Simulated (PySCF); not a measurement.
**Steps of a relaxation of [Gd(ox)]+**

[Gd(ox)]+ (singlet in the valence; each metal's 4f electrons, 7 of them, lie in its core potential, out of spins and levels). PySCF 2.14.0, RKS PBE0, Gd lcecp-1-SVP with ECP53, O def2-SVP, C def2-SVP; non-relativistic Hamiltonian with scalar-relativistic core potentials where named; density fitting; no spin-orbit coupling. Origin of the start: template. Columns: position (Å) and force (eV/Å). Energies are counted from the last step; some of the 8 steps are shown. Forces carry noise of the integration grid, about 0.01 to 0.03 eV/Å.

Run from Python with OMP_NUM_THREADS=2. Where DIIS fails, smearing, a level shift and second-order steps follow.
It took 57 s on 2 threads of Arm Neoverse V1, on a shared host, from the converged density of the start.

```xyz
7
step 0  E = 3.082 eV
Gd    0.0000    0.0000   -1.1507     0.00    0.00    6.71
O     1.3300    0.0000    0.9336    -0.51    0.00   -5.24
O    -1.3300    0.0000    0.9336     0.51    0.00   -5.24
C     0.7800    0.0000    2.0836     0.53    0.00    5.21
C    -0.7800    0.0000    2.0836    -0.53    0.00    5.21
O     1.3500    0.0000    3.1836    -1.18    0.00   -3.33
O    -1.3500    0.0000    3.1836     1.18    0.00   -3.33
```

```xyz
7
step 2  E = 0.170 eV
Gd    0.0000    0.0000   -0.7637     0.00    0.00   -0.86
O     1.2586    0.0000    0.7720     0.02    0.00    2.10
O    -1.2586    0.0000    0.7720    -0.02    0.00    2.10
C     0.7818    0.0000    2.1302    -0.45    0.00   -2.28
C    -0.7818    0.0000    2.1302     0.45    0.00   -2.28
O     1.4113    0.0000    3.1052     0.93    0.00    0.61
O    -1.4113    0.0000    3.1052    -0.93    0.00    0.61
```

```xyz
7
step 5  E = 0.000 eV
Gd    0.0000    0.0000   -0.7593     0.00    0.00   -0.04
O     1.2528    0.0000    0.8174    -0.03    0.00    0.03
O    -1.2528    0.0000    0.8174     0.03    0.00    0.03
C     0.7839    0.0000    2.1093     0.09    0.00   -0.03
C    -0.7839    0.0000    2.1093    -0.09    0.00   -0.03
O     1.4505    0.0000    3.0786    -0.03    0.00    0.02
O    -1.4505    0.0000    3.0786     0.03    0.00    0.02
```

Task: Where does the relaxation end?

Result: It converges at step 7 in C2v:
```xyz
7
step 7  E = 0
Gd    0.0000    0.0000   -0.7611
O     1.2517    0.0000    0.8173
O    -1.2517    0.0000    0.8173
C     0.7850    0.0000    2.1087
C    -0.7850    0.0000    2.1087
O     1.4487    0.0000    3.0801
O    -1.4487    0.0000    3.0801
```

Task: How did the contacts change?

Result: 
| contact | start (Å) | end (Å) |
| --- | --- | --- |
| Gd1–O2 (ox) | 2.472 | 2.014 |


An lcecp potential fixes the number of 4f electrons, so in runs with it no electron can move into or out of that shell.
